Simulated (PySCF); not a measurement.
N₂O, triplet (typed; the unrestricted solution is spin-contaminated), geometry from GFN2-xTB (a higher spin typed on purpose: for a closed-shell molecule this is an excited state); PySCF with HF/aug-cc-pVDZ, SS(V)PE(2-propanol).

Here is a job for PySCF.
```python
from pyscf import gto, scf, solvent

mol = gto.M(
    atom='''
N    -1.11073356   -0.21234383    0.02998486
N    -0.06984713    0.37123368   -0.09875693
O     1.03300810   -0.13902863    0.06017555
''',
    basis='aug-cc-pvdz',
    spin=2,
    verbose=4,
)

mf = scf.UHF(mol)
mf = mf.PCM()
mf.with_solvent.method = 'SS(V)PE'
mf.with_solvent.eps = 19.264
mf.kernel()
```

**Question.** Write the output that PySCF gives for this input, abridged.

**Answer.** 
```
PySCF version 2.14.0

[INPUT] verbose = 4
[INPUT] num. atoms = 3
[INPUT] num. electrons = 22
[INPUT] charge = 0
[INPUT] spin (= nelec alpha-beta = 2S) = 2
[INPUT] symmetry False subgroup None
[INPUT] Mole.unit = angstrom
[INPUT] Symbol           X                Y                Z      unit          X                Y                Z       unit  Magmom
[INPUT]  1 N     -1.110733560000  -0.212343830000   0.029984860000 AA   -2.098982225763  -0.401271682941   0.056663173283 Bohr   0.0
[INPUT]  2 N     -0.069847130000   0.371233680000  -0.098756930000 AA   -0.131991946287   0.701529983414  -0.186623550603 Bohr   0.0
[INPUT]  3 O      1.033008100000  -0.139028630000   0.060175550000 AA    1.952102393457  -0.262726034173   0.113715308895 Bohr   0.0

nuclear repulsion = 59.5982720078848
number of shells = 24
number of NR pGTOs = 105
number of NR cGTOs = 69
basis = aug-cc-pvdz
ecp = {}

******** <class 'pyscf.solvent._attach_solvent.PCMUHF'> ********
method = PCMUHF
initial guess = minao
damping factor = 0
level_shift factor = 0
DIIS = <class 'pyscf.scf.diis.CDIIS'>
diis_start_cycle = 1
diis_space = 8
diis_damp = 0
SCF conv_tol = 1e-09
SCF conv_tol_grad = None
SCF max_cycles = 50
direct_scf = True
direct_scf_tol = 1e-13
number electrons alpha = 12  beta = 10
******** <class 'pyscf.solvent.pcm.PCM'> (In testing) ********

WARN: PCM is an experimental feature. It is still in testing.
Features and APIs may be changed in the future.

lebedev_order = 29 (302 grids per sphere)
eps = 19.264
frozen = False
Set gradient conv threshold to 3.16228e-05
PCM E_diel = -2.42380551295809e-05
Solvent Energy = -2.42380551295809e-05
init E= -184.023878310753

PCM E_diel = -0.00806933443723431
Solvent Energy = -0.00806933443723431
cycle= 1 E= -183.483311334778  delta_E= 0.541  |g|= 0.51  |ddm|= 1.86
PCM E_diel = -0.00083285308217517
Solvent Energy = -0.00083285308217517
cycle= 2 E= -183.581497510844  delta_E= -0.0982  |g|= 0.358  |ddm|= 0.96
PCM E_diel = -0.00159555183328546
Solvent Energy = -0.00159555183328546
cycle= 3 E= -183.631431446493  delta_E= -0.0499  |g|= 0.0815  |ddm|= 0.257
PCM E_diel = -0.00142091084639259
Solvent Energy = -0.00142091084639259
cycle= 4 E= -183.640794755659  delta_E= -0.00936  |g|= 0.052  |ddm|= 0.144
PCM E_diel = -0.00135297058717522
Solvent Energy = -0.00135297058717522
cycle= 5 E= -183.646429352978  delta_E= -0.00563  |g|= 0.0305  |ddm|= 0.115
PCM E_diel = -0.00147327323492955
Solvent Energy = -0.00147327323492955
cycle= 6 E= -183.649014723165  delta_E= -0.00259  |g|= 0.0204  |ddm|= 0.0802
PCM E_diel = -0.00149063667115881
Solvent Energy = -0.00149063667115881
cycle= 7 E= -183.650234067027  delta_E= -0.00122  |g|= 0.00959  |ddm|= 0.0709
PCM E_diel = -0.00154237092930124
Solvent Energy = -0.00154237092930124
cycle= 8 E= -183.650545916194  delta_E= -0.000312  |g|= 0.00646  |ddm|= 0.0339
PCM E_diel = -0.00155475851324395
Solvent Energy = -0.00155475851324395
cycle= 9 E= -183.650719073792  delta_E= -0.000173  |g|= 0.0059  |ddm|= 0.0204
PCM E_diel = -0.00155961687461515
Solvent Energy = -0.00155961687461515
cycle= 10 E= -183.650904646045  delta_E= -0.000186  |g|= 0.00573  |ddm|= 0.0211
PCM E_diel = -0.00156188033532427
Solvent Energy = -0.00156188033532427
cycle= 11 E= -183.65120425729  delta_E= -0.0003  |g|= 0.00554  |ddm|= 0.0346
PCM E_diel = -0.00155445703623417
Solvent Energy = -0.00155445703623417
cycle= 12 E= -183.652027953431  delta_E= -0.000824  |g|= 0.00403  |ddm|= 0.113
PCM E_diel = -0.00155422435343221
Solvent Energy = -0.00155422435343221
cycle= 13 E= -183.652237504741  delta_E= -0.00021  |g|= 0.00253  |ddm|= 0.0487
PCM E_diel = -0.00154279129293829
Solvent Energy = -0.00154279129293829
cycle= 14 E= -183.652304622303  delta_E= -6.71e-05  |g|= 0.000775  |ddm|= 0.0466
PCM E_diel = -0.00154238004739806
Solvent Energy = -0.00154238004739806
cycle= 15 E= -183.652304476711  delta_E= 1.46e-07  |g|= 0.000408  |ddm|= 0.0104
PCM E_diel = -0.00154152573728135
Solvent Energy = -0.00154152573728135
cycle= 16 E= -183.652305467471  delta_E= -9.91e-07  |g|= 0.000241  |ddm|= 0.0098
PCM E_diel = -0.00154139767028703
Solvent Energy = -0.00154139767028703
cycle= 17 E= -183.652305584529  delta_E= -1.17e-07  |g|= 0.000206  |ddm|= 0.00701
PCM E_diel = -0.00154106811632996
Solvent Energy = -0.00154106811632996
cycle= 18 E= -183.652305931164  delta_E= -3.47e-07  |g|= 0.000108  |ddm|= 0.00496
PCM E_diel = -0.00154119785056955
Solvent Energy = -0.00154119785056955
cycle= 19 E= -183.652306029395  delta_E= -9.82e-08  |g|= 2.88e-05  |ddm|= 0.00202
PCM E_diel = -0.00154116622970548
Solvent Energy = -0.00154116622970548
cycle= 20 E= -183.652306036654  delta_E= -7.26e-09  |g|= 5.2e-06  |ddm|= 0.000463
PCM E_diel = -0.00154118256245221
Solvent Energy = -0.00154118256245221
cycle= 21 E= -183.652306036763  delta_E= -1.09e-10  |g|= 2.52e-06  |ddm|= 3.52e-05
PCM E_diel = -0.00154118399783915
Solvent Energy = -0.00154118399783915
Extra cycle  E= -183.652306036772  delta_E= -9.09e-12  |g|= 1.76e-06  |ddm|= 3.86e-06
converged SCF energy = -183.652306036772  <S^2> = 2.1637847  2S+1 = 3.1072719
```
